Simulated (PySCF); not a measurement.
Al2(mu-NH2)2(H)4 (Al₂H₈N₂), SMILES [NH2][AlH2].[NH2][AlH2] (of the two monomers; the molecule is their bridged dimer), neutral, multiplicity 1.

Coordinates come from a B3LYP-D3(BJ)/def2-SVP optimisation. The isomer is the one that the SMILES or the coordinates give; other isomers of the formula were not compared.

Two levels are set side by side: TDA-PBE/def2-SVPD (PySCF) and TDA-ωB97X/def2-SVPD (PySCF). Vertical, same geometry. The lowest singlet is HOMO→LUMO 100 % with PBE and HOMO→LUMO+1 73 %, HOMO−1→LUMO+4 22 % with the other functional; states are paired by order. Differences are taken from unrounded values.

```
quantity                              TDA-PBE
------------------------------------  -------
lowest singlet excitation (eV)           5.78
lowest triplet excitation (TDA) (eV)     5.56
```

Q: These are the TDA-PBE values. What does TDA-ωB97X give? (Estimate from the structure and the level; the computed values follow.)

A: 
```tsv
quantity	TDA-ωB97X	TDA-PBE minus TDA-ωB97X
lowest singlet excitation (eV)	7.15	-1.38
lowest triplet excitation (TDA) (eV)	6.85	-1.29
```

Functionals without exact exchange tend to place singlet excitations lower, as here. Differences between two approximate levels are no errors against the true value.

Rough cost on one machine, each run with all the roots and properties that it gave: TDA-ωB97X against TDA-PBE about 4 times.
